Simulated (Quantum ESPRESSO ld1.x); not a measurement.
The mean radii <r> (bohr) of the occupied orbitals of an atom or ion are listed with their occupations. Method: Dirac Kohn-Sham, PW91, spin-unpolarised, spherical densities, point nucleus; computed with ld1.x of Quantum ESPRESSO 7.5.

| orbital | occ. | <r> |
|---|---|---|
| 1s1/2 | 2 | 0.01138 |
| 2s1/2 | 2 | 0.04689 |
| 2p1/2 | 2 | 0.03730 |
| 2p3/2 | 4 | 0.04918 |
| 3s1/2 | 2 | 0.1231 |
| 3p1/2 | 2 | 0.1149 |
| 3p3/2 | 4 | 0.1361 |
| 3d3/2 | 4 | 0.1165 |
| 3d5/2 | 6 | 0.1225 |
| 4s1/2 | 2 | 0.2648 |
| 4p1/2 | 2 | 0.2616 |
| 4p3/2 | 4 | 0.3014 |
| 4d3/2 | 4 | 0.2942 |
| 4d5/2 | 6 | 0.3053 |
| 4f5/2 | 6 | 0.2863 |
| 4f7/2 | 8 | 0.2915 |
| 5s1/2 | 2 | 0.5301 |
| 5p1/2 | 2 | 0.5433 |
| 5p3/2 | 4 | 0.6192 |
| 5d3/2 | 4 | 0.6588 |
| 5d5/2 | 6 | 0.6809 |
| 6s1/2 | 2 | 1.010 |
| 5f5/2 | 6 | 0.7761 |

Name the element and its charge. Open shells, if any, fill j = l - 1/2 first.

Answer. Z = 103, lawrencium, charge +17: Lr17+ in [Hg] 5f6. The 1s radius gives Z: for a bare nucleus <r> = (2 gamma + 1)/(2Z) with gamma = sqrt(1 - (Z/c)^2), 0.01126 bohr for Z = 103, and screening makes it slightly larger (0.01138 here). The occupations add up to 86, and the charge is Z minus that.

Cost: the calculation behind this took 1.5 s of wall time on one thread (processor not recorded).
